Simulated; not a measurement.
All-electron atom: neutral astatine in [Hg] 6p5. Calculated with a radial shooting solver on a logarithmic mesh with Libxc functionals: Dirac Kohn-Sham, LDA (Slater exchange, Perdew-Wang correlation), spin-unpolarised, spherical densities, point nucleus; open shells fill j = l - 1/2 first.

Unscreened Slater integrals over Kohn-Sham orbitals (hartree). Large and small components are both included.

\begin{tabular}{lr}
integral & value \\ \hline
F0(6p3/2,6p3/2) & 0.32728 \\
F2(6p3/2,6p3/2) & 0.17373 \\
F0(6p3/2,6p1/2) & 0.35043 \\
G2(6p3/2,6p1/2) & 0.17867 \\
F0(6p3/2,6s1/2) & 0.37510 \\
G1(6p3/2,6s1/2) & 0.21052 \\
F0(6p3/2,5d5/2) & 0.41191 \\
F2(6p3/2,5d5/2) & 0.11898 \\
G1(6p3/2,5d5/2) & 0.038943 \\
G3(6p3/2,5d5/2) & 0.034426 \\
F0(6p1/2,6p1/2) & 0.38058 \\
F0(6p1/2,6s1/2) & 0.41435 \\
G1(6p1/2,6s1/2) & 0.27323 \\
F0(6p1/2,5d5/2) & 0.46928 \\
G3(6p1/2,5d5/2) & 0.057145 \\
F0(6s1/2,6s1/2) & 0.46081 \\
F0(6s1/2,5d5/2) & 0.54701 \\
G2(6s1/2,5d5/2) & 0.10965 \\
F0(5d5/2,5d5/2) & 0.78994 \\
F2(5d5/2,5d5/2) & 0.41496 \\
F4(5d5/2,5d5/2) & 0.27891 \\
\end{tabular}

Time and hardware: the run behind this took 0.19 s on one thread of Intel Xeon Platinum 8375C. The host was shared with other jobs.
